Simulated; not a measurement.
Input (wB97X-V/def2-TZVPD):

Input:
```yaml
crystal:
  periodic: [false, false, false]
  atoms:
    - {symbol: Cu, position_ang: [-0.00049094, -0.00171046, -0.00106269]}
    - {symbol: O, position_ang: [1.36943429, 0.17075012, -1.08278617]}
    - {symbol: H, position_ang: [1.94534868, 0.92954787, -0.93379313]}
    - {symbol: O, position_ang: [-1.41201383, -0.31909867, 0.99061837]}
    - {symbol: H, position_ang: [-1.59047506, 0.30684382, 1.70195367]}
basis:
  gaussian:
    orbitals: def2-TZVPD
hamiltonian:
  xc: {name: wB97X-V}
total_charge: -1
```

End of the output:

```
integrals: 0.09 GiB planned
1008 factors; their error is unknown
integrals: 0.12 GiB planned
251 factors; integrals over basis functions are off by at most 3.8e-5 eV
mean field: 0.75 GiB planned
mean field evaluation 1: about -48758.2501 eV, gradient 9.0e1 eV
mean field evaluation 2: about -48740.8301 eV, gradient 1.8e2 eV
mean field evaluation 4: about -48765.6899 eV, gradient 6.1e0 eV
mean field evaluation 8: about -48765.7527 eV, gradient 1.7e-1 eV
mean field evaluation 16: about -48765.8304 eV, gradient 2.6e-4 eV
mean field -48765.83036568 eV, -1792.1112112716 hartree, gradient 5.6e-5 eV, S^2 0.000000; 0 other end points of the search recorded, 0 dependent functions left out
reference -48765.83036354 eV, -1792.1112111931 hartree; 24, 24 occupied and 122, 122 virtual orbitals, 1008 factors
Total energy: -48765.83036354 eV, -1792.1112111931 hartree
```

This state (charge -1, singlet) is run at the relaxed geometry of the species with charge 0 and multiplicity 2.
